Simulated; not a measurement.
Reactions of C₅H₁₁FGeO (`C=C[CH2][Ge]([CH3])([F])[O]C`).

Gas-phase electronic energies from the program, PBE0-D4/def2-TZVP geometries. CCSD(T)/CBS is the MP2 limit (def2-TZVPP, def2-QZVPP) plus CCSD(T) − MP2 in def2-TZVPP, frozen cores. This one scheme is used for every species, atoms too. DFT in def2-TZVPP. No spin–orbit coupling; open shells (•) take unrestricted orbitals. Spin–orbit coupling would lower the free atoms: a little for C, F, O; clearly for Ge. Elements past krypton have def2 core potentials. For Ge, Mg, Sn outer-core shells are correlated without core-valence functions, so the limit isn't a true one: a few kJ/mol of doubt a bond, and 10 to 20 or more in all where bonds break to atoms. Scalar relativity is left out up to krypton. One conformer a species, not always the lowest.

| reaction | ωB97M-V (kJ/mol) | PBE0-D4 (kJ/mol) | CCSD(T)/CBS(def2) (kJ/mol) |
| --- | --- | --- | --- |
| `C=C[CH2][Ge]([CH3])([F])[O]C` + NH₃ → `C[O][Ge]([CH3])([NH2])[F]` + `C=CC` | -28 | -24 | -24 |
| `C=C[CH2][Ge]([CH3])([F])[O]C` → 5 C• + F• + Ge• + 11 H• + O• | 7521 | 7536 | 7529 |
| `C=C[CH2][Ge]([CH3])([F])[O]C` + `CCNC` → `CC[N](C)[Ge]([CH3])([F])[O]C` + `C=CC` | -23 | -18 | -22 |
| `C=C[CH2][Ge]([CH3])([F])[O]C` → `C[O][Ge][F]` + `C=CCC` | 62 | 76 | 75 |
| `C=C[CH2][Ge]([CH3])([F])[O]C` + CH₃OH → `C=C[CH2][Ge]([F])([O]C)[O]C` + CH₄ | -55 | -50 | -54 |
| `C=C[CH2][Ge]([CH3])([F])[O]C` + H₂S → `C[O][Ge]([CH3])([F])[SH]` + `C=CC` | -62 | -65 | -58 |
| `C=C[CH2][Ge]([CH3])([F])[O]C` + `[NH2][SnH3]` → `C[O][Ge]([CH3])([NH2])[F]` + `C=C[CH2][SnH3]` | -21 | -22 | -21 |
| `C=C[CH2][Ge]([CH3])([F])[O]C` + `SC1CO1` → `C[O][Ge]([CH3])([F])[SH]` + `C=CCC1CO1` | -80 | -80 | -77 |
| `C=C[CH2][Ge]([CH3])([F])[O]C` + `C[O][Mg][F]` → `C=C[CH2][Ge]([F])([O]C)[O]C` + `[CH3][Mg][F]` | 71 | 73 | 76 |

Largest T1 diagnostic: 0.015, for `C[O][Ge][F]`.

Wall times of runs on species here (3 to 23 atoms): PBE0-D4/def2-TZVPP single point (19 runs), 0.25 to 13 s each on 2 to 6 threads, plus one NVIDIA H100 GPU for 5 of the runs; PBE0-D4/def2-TZVP vibrational analysis (13 runs), 1.7 s to 13 min each on 2 to 4 threads. They ran on various AMD EPYC, Arm Neoverse and Intel Xeon processors (where recorded). Some hosts and some GPUs were shared, so the times are rough. The program was a development build.
